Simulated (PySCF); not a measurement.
An unknown shows these calculated signals:

¹H NMR (600 MHz, computed): δ 8.54 (d, 1H), 8.44 (m, 1H), 7.84 (m, 1H), 7.70 (m, 1H).

¹³C{¹H} NMR (computed): δ 172.5 (C), 152.9 (C), 135.7 (CH), 128.9 (CH), 127.1 (CH), 119.6 (CH).

- GFN2-xTB structure
- GIAO PBE0/pcSseg-1 shieldings
- program: PySCF 2.14
- single conformer, no relativistic terms, rapidly exchanging positions averaged, gas phase

Chemical shifts δ = σref − σ; ¹H (σ = 31.72 ppm) and ¹³C (σ = 186.93 ppm) against TMS, all at this level.

Q: Which of these does the molecule contain: a three-membered ring, a C≡C triple bond, a benzene ring, an OH group?

A: 
- A three-membered ring: no.
- A C≡C triple bond: no.
- A benzene ring: yes.
- An OH group: no.

The data belong to `C1=CC(F)=CC([N+](=O)[O-])=C1`, C6H4FNO2; they needn't prove each group on their own.

Carbon signals by region: 1 in the far downfield region (above 160 ppm), 5 in the sp2 and nitrile region (100–160 ppm). Above 160 ppm: 172.5, aromatic carbon bearing fluorine.

Splittings by ¹⁹F in the carbon and heteronuclear signals aren't shown, as no couplings were computed. Shifts are as computed. Against solution values, carbons near 30 ppm lie about +3 ppm off and those near 130 ppm about +5 ppm. Of 1211 compounds with measured shifts, 218 miss one by over three times the rms of a fit or turn the order of signals round; such compounds aren't used in these exercises. No couplings were computed; multiplicities are counted from neighbouring protons, with m where these are inequivalent, close in shift, in a saturated or five-membered ring or joined by F or P, and br s for small geminal =CH2 splittings.

Run time: the PBE0/pcSseg-1 NMR shielding run behind this (14 atoms in its input) took 23 s of wall time on one thread (processor not recorded).
